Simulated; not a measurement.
Isoelectronic series with 2 electrons, all held in the configuration [He], which need not be the ground one along the series. All-electron calculation, scalar-relativistic Kohn-Sham, BLYP, spin-polarised, spherical densities, point nucleus. Program: a radial shooting solver on a logarithmic mesh with Libxc functionals. Total energies (hartree) and mean radii <r> (bohr):

| ion | E (hartree) | 1s |
|---|---|---|
| Sg104+ | -13667.1195 | 0.01076 |
| Hs106+ | -14349.2970 | 0.01039 |
| Ds108+ | -15065.6699 | 0.01003 |
| Cn110+ | -15819.6460 | 0.009667 |
| Fl112+ | -16615.3218 | 0.009311 |
| Lv114+ | -17457.6951 | 0.008956 |
| Og116+ | -18352.9723 | 0.008601 |

Timing: 7 timed runs behind this needed 0.03 to 0.04 s of wall time each (median 0.04 s), on one thread (processor not recorded).
